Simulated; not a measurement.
One start relaxed at several levels (unnamed code in def2-TZVP; correlated levels with the program's default frozen cores; the program runs unrestricted): MgF, multiplicity 2.

```xyz
2

Mg    -0.4176    -0.4308    -0.6397
F      0.4176     0.4308     0.6397
```
Charge 0, spin multiplicity 2.

CCSD(T) started from a stationary point reached with PBE0/def2-TZVP. Bonds are judged by distance (1.2 times the sum of covalent radii, 1.32 for bridging hydrogen, 1.5 where pieces are held stiffly; atoms across a flat four-ring of two O, N, S or halogen bridges, and doubly bridged s-block atoms, are not joined).

The multiplicity alone is fixed; the levels may sit in different spatial states.

| level | first stationary point | lowering from it (kcal/mol) | final structure | point group | F–Mg bonds (Å) | lowest mode (cm⁻¹) | rough cost (core-s, shared machine) |
|---|---|---|---|---|---|---|---|
| PBE | minimum | 0.0 | same bonds | C∞v | 1.784 | 668 | 8 |
| r2SCAN | minimum | 0.0 | same bonds | C∞v | 1.766 | 700 | 20 |
| B3LYP (VWN5) | minimum | 0.0 | same bonds | C∞v | 1.771 | 689 | 10 |
| PBE0 | minimum | 0.0 | same bonds | C∞v | 1.764 | 698 | 10 |
| CCSD(T) | minimum | 0.0 | same bonds | C∞v | [?] | [?] | 400 (from a pre-relaxed start) |

**Question.** Estimate the withheld CCSD(T) entries.

**Answer.** 
- CCSD(T), F–Mg bonds (Å): 1.765
- CCSD(T), lowest mode (cm⁻¹): 702

No other multiplicity that converged ends lower.
PBE, r2SCAN, B3LYP (VWN5), PBE0: At the end point <S²> = 0.75.
CCSD(T): At the end point <S²> of the reference = 0.75.
CCSD(T): Frozen core orbitals: 2, fewer than the noble-gas cores hold.
